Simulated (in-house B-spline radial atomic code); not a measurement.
Orbital energies and mean radii along the 102-electron series, configuration [Rn] 5f14 6d2. The effective charge is n√(-2ε), a non-relativistic measure. Computed with an all-electron radial atomic-structure program (B-spline basis): Dirac-Hartree-Fock, average of the configuration, finite nuclei.

For ions that NIST doesn't list, the configuration is carried over from the isoelectronic series.

```csv
ion,Z,energy of 6p3/2 (Eh),mean radius of 6p3/2 (bohr),energy of 5f5/2 (Eh),mean radius of 5f5/2 (bohr),energy of 6s1/2 (Eh),mean radius of 6s1/2 (bohr),effective charge of 6p3/2
Fl12+,114,-9.3544,1.0866,-11.226,0.65486,-13.426,0.87391,25.952
Mc13+,115,-10.306,1.0582,-12.467,0.63849,-14.656,0.85196,27.24
Lv14+,116,?,?,?,?,?,?,?
Ts15+,117,?,?,?,?,?,?,?
Og16+,118,-13.362,0.98247,-16.466,0.59479,-18.642,0.7915,31.017
```

Task: Fill in the row of Lv14+.

Result: energy of 6p3/2 (Eh): -11.291; mean radius of 6p3/2 (bohr): 1.0315; energy of 5f5/2 (Eh): -13.755; mean radius of 5f5/2 (bohr): 0.62308; energy of 6s1/2 (Eh): -15.935; mean radius of 6s1/2 (bohr): 0.83096; effective charge of 6p3/2: 28.512.

Task: Fill in the row of Ts15+.

Result: energy of 6p3/2 (Eh): -12.31; mean radius of 6p3/2 (bohr): 1.0063; energy of 5f5/2 (Eh): -15.088; mean radius of 5f5/2 (bohr): 0.60854; energy of 6s1/2 (Eh): -17.263; mean radius of 6s1/2 (bohr): 0.81082; effective charge of 6p3/2: 29.771.

Task: How does the screening of 6p3/2 change?

Result: Z less the effective charge goes from 88.05 at Z = 114 to 86.98 at Z = 118.

Cost: 5 timed runs behind this took 1.4 to 1.8 s of wall time each (median 1.8 s), on one thread (processor not recorded).
